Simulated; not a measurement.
Reactions of FH$_{3}$HfSe$_{3}$ (`[F][Hf]([SeH])([SeH])[SeH]`).

Computed with an electronic-structure code on PBE0-D4/def2-TZVP structures; ΔE is electronic, products minus reactants. CBS: MP2 limit from def2 TZ/QZ plus the TZ coupled-cluster correction, frozen cores. This one scheme is used for every species. Functionals use def2-TZVPP. B3LYP here is the variant with VWN-RPA as its local correlation; programs differ in this. Elements past krypton have def2 core potentials. For Hf, Se, Ti outer-core shells are correlated without core-valence functions, which leaves a few kJ/mol of doubt a bond. Scalar relativity is left out up to krypton. One conformer a species, not always the lowest.

| reaction | B3LYP-D4 (kcal/mol) | HF/CBS(def2) (kcal/mol) |
| --- | --- | --- |
| `[F][Hf]([SeH])([SeH])[SeH]` + H₂Se → `[SeH][Hf]([SeH])([SeH])[SeH]` + H–F | 19.2 | 23.1 |
| `[F][Hf]([SeH])([SeH])[SeH]` + `OC(F)(F)[SiH3]` → `OC(F)([SiH3])[SeH]` + `[F][Hf]([F])([SeH])[SeH]` | -14.5 | -8.9 |
| `[F][Hf]([SeH])([SeH])[SeH]` + `C[Si](F)(Cl)[SeH]` → `[SeH][Hf]([SeH])([SeH])[SeH]` + `C[Si](F)(F)Cl` | -3.0 | -6.0 |
| `[F][Hf]([SeH])([SeH])[SeH]` + `CCF` → `CC[SeH]` + `[F][Hf]([F])([SeH])[SeH]` | -27.1 | -26.1 |
| `[F][Hf]([SeH])([SeH])[SeH]` + `[OH][Ti]([F])([F])[F]` → `[OH][Ti]([F])([F])[SeH]` + `[F][Hf]([F])([SeH])[SeH]` | -4.4 | -2.2 |
| `[F][Hf]([SeH])([SeH])[SeH]` + `FB(F)Cl` → `FB(Cl)[SeH]` + `[F][Hf]([F])([SeH])[SeH]` | -0.8 | 2.7 |
| `[F][Hf]([SeH])([SeH])[SeH]` + H–F → `[F][Hf]([F])([SeH])[SeH]` + H₂Se | -21.4 | -24.3 |

**Question.** Give the CCSD(T)/CBS values in the same order. (Best estimate.)

**Answer.** The program gave: 15.0, -13.1, -5.8, -26.5, -3.3, 0.9, -17.1 kcal/mol.

Largest T1 diagnostic: 0.023, for `[OH][Ti]([F])([F])[F]`.

Wall-clock times of runs on species here (2 to 10 atoms): PBE0-D4/def2-TZVPP single point (15 runs), 0.15 to 8.5 s each on 2 to 4 threads, plus one NVIDIA H100 GPU for 2 of the runs; PBE0-D4/def2-TZVP vibrational analysis (12 runs), 1.2 s to 5.4 min each on 2 to 4 threads, plus one NVIDIA H100 GPU for 2 of the runs. They ran on various AMD EPYC, Arm Neoverse and Intel Xeon processors (where recorded). Some hosts and some GPUs were shared, and the program was a development build.
